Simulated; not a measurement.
Values are calculated unless marked as measured or tabulated.
Question: The curium ion Cm52+, configuration [Kr] 4d8. Level of theory: Dirac Kohn-Sham, LB94 model potential, spin-unpolarised, spherical densities, finite nucleus; open shells fill j = l - 1/2 first; Fermi nuclear charge, rms radius 5.8153 fm (a radial shooting solver on a logarithmic mesh with Libxc functionals). Some entries of the table are withheld. Estimate them.

orbital,occ.,eigenvalue (hartree),<r^2> (bohr^2)
1s1/2,2,-4828.958,(1)
2s1/2,2,-996.7209,0.003378
2p1/2,2,-967.7092,0.002297
2p3/2,4,-792.2681,0.003454
3s1/2,2,-326.3049,0.02154
3p1/2,2,-312.9246,0.01921
3p3/2,4,-271.3126,0.02492
3d3/2,4,-250.1769,(2)
3d5/2,6,-241.9045,(3)
4s1/2,2,-146.1439,0.08858
4p1/2,2,-140.1073,0.08618
4p3/2,4,-126.8848,0.1050
4d3/2,4,(4),0.09767
4d5/2,4,(5),0.1028

Answer: 
(1) 1s1/2 <r^2> (bohr^2): 0.0002313
(2) 3d3/2 <r^2> (bohr^2): 0.01856
(3) 3d5/2 <r^2> (bohr^2): 0.02005
(4) 4d3/2 eigenvalue (hartree): -117.4702
(5) 4d5/2 eigenvalue (hartree): -114.8504

The run behind this took 0.13 s on one thread (processor not recorded).
